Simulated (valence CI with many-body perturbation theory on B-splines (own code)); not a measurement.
## Rg71+: magnetic and hyperfine properties of the levels

Method: relativistic CI+MBPT: four valence electrons over a frozen Dirac-Fock core [Kr], radial functions for each j: 7 s, 7 p, 8 d, 6 f, 4 g, 1 h, with the one-electron correlation potential Σ1 (screened to all orders), the two-electron term Σ2, the three-electron term Σ3, Breit, model QED; selected single and double excitations, second order for the rest, scaled by the run's own slope (own B-spline code, finite nucleus).

The last digits are not significant, and no measured levels were compared; by estimate large intervals hold to a few tenths of a per cent, small ones and those within an open d or f shell to about a per cent. Excitations out of the core, of the other parity, are not computed and may begin above about 249 eV (a cautious bound); beyond it only levels of the ground parity were kept, without lifetimes. The start configuration was taken from a lighter ion of the sequence.

A/g_I is the dipole constant over the nuclear g factor μ/I (μ in nuclear magnetons, uniformly magnetised nucleus), B/Q the quadrupole constant per barn. Both hold the static response of the core; the bare values leave it out. Large factors of s and p1/2 electrons are usually good to 5 to 10 %; those of open d and f shells near neutrality can be off by tens of per cent, and small factors of p3/2, d and f electrons come from cancelling terms and can be off by a factor of two or in sign, in half-filled shells by more. B is blank for J = 1/2, where it vanishes, and for nearly pure S terms. Energies count from the lowest level. Levels with J = 0 are left out.

Levels are named by their leading jj configuration (3d3/2^4 stands for four electrons in 3d with j = 3/2), which in mixed levels can hold well under half, so a name can repeat and another be missing. Letters in brackets count levels of one name in rising energy.

```csv
Level,E (Ry),g,A/g_I (MHz),A/g_I bare,B/Q (MHz/b),B/Q bare
(4d3/2^3 4d5/2) J=1,10.667,1.489,-24300,-18500,22100,20900
(4d3/2^3 4d5/2) J=4,11.300,1.043,85900,87500,-8650,-10400
(4d3/2^3 4d5/2) J=2,11.513,1.160,57100,59800,116000,112000
(4d3/2^3 4d5/2) J=3,11.651,1.079,77500,79500,89600,85900
(4d3/2^2 4d5/2^2) J=2 [a],21.737,1.359,3890,8240,46000,44300
(4d3/2^2 4d5/2^2) J=4 [a],21.965,1.123,66500,68900,-49900,-49500
(4d3/2^2 4d5/2^2) J=3 [a],22.050,1.195,47600,50600,17500,16600
(4d3/2^2 4d5/2^2) J=5,22.231,1.079,75700,77600,72100,68800
(4d3/2^2 4d5/2^2) J=6,22.406,1.057,82000,83700,94300,89900
(4d3/2^2 4d5/2^2) J=1,22.528,1.006,97100,98600,20000,19000
(4d3/2^2 4d5/2^2) J=3 [b],22.612,1.026,91400,92900,11600,11100
(4d3/2^2 4d5/2^2) J=4 [b],22.710,1.029,88100,89500,-8730,-7600
(4d3/2^2 4d5/2^2) J=2 [b],22.790,1.057,81800,83500,55500,53500
(4d3/2^2 4d5/2^2) J=2 [c],23.424,0.943,112000,113000,-17600,-17400
(4d3/2^2 4d5/2^2) J=4 [c],23.678,1.161,56800,59600,140000,135000
(4d3/2^2 4d5/2^2) J=2 [d],24.387,1.066,81400,83400,-75900,-72700
(4d3/2 4d5/2^3) J=4 [a],33.083,1.182,50200,53100,-101000,-97500
(4d3/2 4d5/2^3) J=3 [a],33.122,1.245,31700,35000,16000,16200
(4d3/2 4d5/2^3) J=1 [a],33.383,1.099,64600,66200,30400,28500
(4d3/2 4d5/2^3) J=5,33.499,1.129,64100,66500,-62800,-60900
(4d3/2 4d5/2^3) J=6,33.530,1.084,74300,76200,126000,122000
(4d3/2 4d5/2^3) J=2 [a],33.886,1.040,87600,89300,65200,61800
(4d3/2 4d5/2^3) J=3 [b],33.985,1.078,76200,78100,20200,20700
(4d3/2 4d5/2^3) J=1 [b],34.723,1.358,11100,15800,-65000,-62100
(4d3/2 4d5/2^3) J=3 [c],34.747,1.051,82800,84500,117000,112000
(4d3/2 4d5/2^3) J=4 [b],34.757,1.049,83400,85000,119000,115000
(4d3/2 4d5/2^3) J=2 [b],34.893,1.113,68100,70400,-158000,-152000
```

Cost: the calculation behind this took 40 s of wall time on one thread of Intel Xeon at 2.3 GHz. The host was shared with other jobs.
